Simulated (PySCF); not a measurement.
Al(F)2(OH)(NH3) (AlF₂H₄NO), SMILES N.[F][Al]([F])[OH] (of its parts, which are bonded in the computed structure), neutral, multiplicity 1. Coordinates come from a r2SCAN-D4/def2-SVP optimisation. The values are those of a single conformer.

All values below come from PySCF 2.14.0 with r2SCAN-D4/def2-SVP.

Harmonic wavenumbers (cm⁻¹): 121, 141, 142, 197, 247, 262, 283, 495, 580, 632, 640, 695, 901, 917, 1196, 1619, 1622, 3460, 3590, 3598, 3961. Rotational constants (GHz): 3.386, 3.257, 3.178; symmetry number 1.

Work out the zero-point energy and the ideal-gas rigid-rotor harmonic-oscillator thermochemistry at 298.15 K and 1 atm.

ZPE = ½ Σ hcν = ½ × 25299 cm⁻¹ = 36.17 kcal/mol. H − E(el) = 41.61 kcal/mol. Entropy in cal/(mol K): translation 39.69, rotation 26.62, vibration 18.30, total 84.61. G − E(el) = 16.39 kcal/mol. Cp = 27.13 cal/(mol K). Modes under 150 cm⁻¹ make the vibrational entropy uncertain.
